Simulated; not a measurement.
Relaxation of C2H7F2NSSi (14 atoms, charge 0, multiplicity 1), to a largest force component of 0.02 eV/Å in at most 40 steps.

Level of theory: RKS PBE-D4/STO-3G.

```xyz
14
Properties=species:S:1:pos:R:3:forces:R:3
N 0.501 -2.004 -1.341 -2.46 5.03 -1.71
Si 0.023 -0.915 -0.078 -1.63 -1.45 2.24
S -2.097 -1.265 0.182 0.25 0.10 -0.09
C 0.451 0.885 -0.428 -4.94 -0.73 -0.75
F 1.734 1.029 -0.561 7.10 1.03 -0.43
C -0.128 1.875 0.614 -1.71 -0.31 1.01
F 0.367 1.524 1.852 0.54 -0.59 2.16
H 0.168 -2.879 -1.131 -1.44 -4.99 0.87
H 1.471 -1.999 -1.367 4.48 -0.59 -0.55
H 0.735 -1.442 1.131 -0.26 0.74 -0.11
H -2.150 -0.784 1.466 0.18 0.00 -0.09
H -0.028 1.157 -1.379 -1.01 0.16 -1.11
H -1.269 1.909 0.654 0.41 -0.23 -0.51
H 0.209 2.880 0.414 0.48 1.83 -0.93
```

Question: Where does it end, and by what steps?

Answer: The run ended unconverged. Limits of this set-up: minimal basis. After 39 steps the energy has fallen by 1.682 eV; S3 moved furthest, 2.07 Å.

| step | energy less start (eV) | largest force component (eV/Å) | accepted |
| --- | --- | --- | --- |
| 0 | 0.0000 | 7.098 | yes |
| 2 | -1.2522 | 0.655 | yes |
| 4 | -1.3278 | 0.170 | yes |
| 6 | -1.3451 | 0.214 | yes |
| 8 | -1.3523 | 0.179 | yes |
| 10 | -1.3587 | 0.269 | yes |
| 12 | -1.3673 | 0.135 | yes |
| 14 | -1.3872 | 0.549 | yes |
| 16 | -1.4420 | 0.463 | yes |
| 18 | -1.4699 | 0.121 | yes |
| 20 | -1.4944 | 0.201 | yes |
| 22 | -1.5107 | 0.263 | yes |
| 24 | -1.5352 | 0.078 | yes |
| 26 | -1.5498 | 0.166 | yes |
| 28 | -1.5720 | 0.625 | yes |
| 30 | -1.6193 | 0.154 | yes |
| 32 | -1.6425 | 0.898 | no |
| 34 | -1.6639 | 0.109 | yes |
| 36 | -1.6736 | 0.153 | yes |
| 38 | -1.6808 | 0.075 | yes |
| 39 | -1.6820 | 0.031 | yes |

```xyz
14
Properties=species:S:1:pos:R:3
N 0.114 -1.528 -1.526
Si 0.600 -1.102 0.165
S -0.758 -1.548 1.739
C 0.826 0.826 0.108
F 1.634 1.341 1.152
C -0.589 1.578 0.084
F -1.408 1.291 1.229
H -0.932 -1.342 -1.618
H 0.139 -2.592 -1.586
H 1.892 -1.756 0.352
H -1.259 -0.247 1.624
H 1.284 1.083 -0.891
H -1.134 1.280 -0.854
H -0.424 2.688 0.049
```

Run time: 3 min on 1 thread of AMD EPYC 7R43 64-Core Processor (Zen 3) (shared host), peak memory 0.19 GiB.
